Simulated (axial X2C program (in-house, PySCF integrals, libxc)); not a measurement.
# Which molecule has these constants?

Calculated with an axial X2C code built on PySCF integrals, spin-free (one-electron X2C) or two-component (2c: spin–orbit coupling with atomic mean-field Coulomb and Gaunt terms, which also bring small scalar terms), in Dyall basis sets with cores contracted in-house; open shells are unrestricted.

A two-component PBE0 calculation in a Dyall 3-zeta basis gave Re = 1.649 Å, ωe = 1815.1 cm⁻¹, De = 0.72 eV, dipole magnitude 0.32 D, Ω = 1/2.

Question: Which molecule is it?
A. CnH
B. HgH
C. CdH

Answer: A. The others have CdH 1.767 Å and 1437.3 cm⁻¹ (Ω = 1/2); HgH 1.738 Å and 1417.5 cm⁻¹ (Ω = 1/2).

Each entry is the lowest single determinant of a limited PBE0 search at one distance. De goes to single-determinant-based atoms at the same level (for ions the charge split of lowest energy) and is withheld (n/a) where an atom does not fit its ground term or J level. Main or longest-lived isotopes.

Run times: 3 timed runs behind this (inputs of 2 atoms) needed 4.3 to 13 s of wall time each, on one thread of various Arm Neoverse and Intel Xeon processors. The hosts were shared, so the times are rough.
